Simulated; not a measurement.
Basis sets compared for Ru(C5H4SiH3)2 (C10H14RuSi2). The state is a singlet with charge 0. Geometry PBE-D4/def2-SVP. The program on 4 threads of Arm Neoverse V1 on a shared host; times are rough, and most runs start from earlier orbitals.

```xyz
27

Ru   -0.059    0.003   -0.007
C     0.096   -1.697   -1.362
Si    0.469   -1.424   -3.176
C     1.064   -1.839   -0.290
C     0.359   -1.911    0.962
C    -1.052   -1.816    0.684
C    -1.215   -1.686   -0.740
H    -0.618   -0.583   -3.788
H     0.545   -2.719   -3.946
H     1.792   -0.721   -3.319
H     2.154   -1.883   -0.415
H     0.816   -2.023    1.954
H    -1.859   -1.845    1.426
H    -2.172   -1.593   -1.268
C    -0.041    1.694    1.369
Si   -0.156    1.406    3.215
C     1.169    1.706    0.568
C     0.805    1.841   -0.817
C    -0.633    1.916   -0.893
C    -1.152    1.827    0.446
H    -1.446    0.699    3.531
H    -0.127    2.695    3.999
H     1.005    0.562    3.667
H     2.193    1.623    0.955
H     1.499    1.884   -1.666
H    -1.225    2.029   -1.810
H    -2.214    1.854    0.723
```

In the def2 sets Ru takes a core potential; there is no spin–orbit coupling.

Binding counts from free atoms (Ru quintet, C triplet, Si triplet, H doublet) in the same basis, without a counterpoise term.

```json
{"level": "PBE-D4/def2-SVP", "functions": "277", "energy (Eh)": "-1062.2205", "HOMO (eV)": "-4.88", "LUMO (eV)": "-1.09", "binding per atom (eV)": "4.72", "wall time": "8 s"}
{"level": "PBE0-D4/def2-SVP", "functions": "277", "energy (Eh)": "-1062.2793", "HOMO (eV)": "-6.28", "LUMO (eV)": "0.00", "binding per atom (eV)": "4.63", "wall time": "16 s"}
```

Estimate the rows for PBE-D4/def2-TZVP, PBE0-D4/def2-TZVP.


```tsv
level	functions	energy (Eh)	HOMO (eV)	LUMO (eV)	binding per atom (eV)	wall time
PBE-D4/def2-TZVP	508	-1062.8582	-4.92	-1.18	4.68	19 s
PBE0-D4/def2-TZVP	508	-1062.9110	-6.30	-0.07	4.59	42 s
```
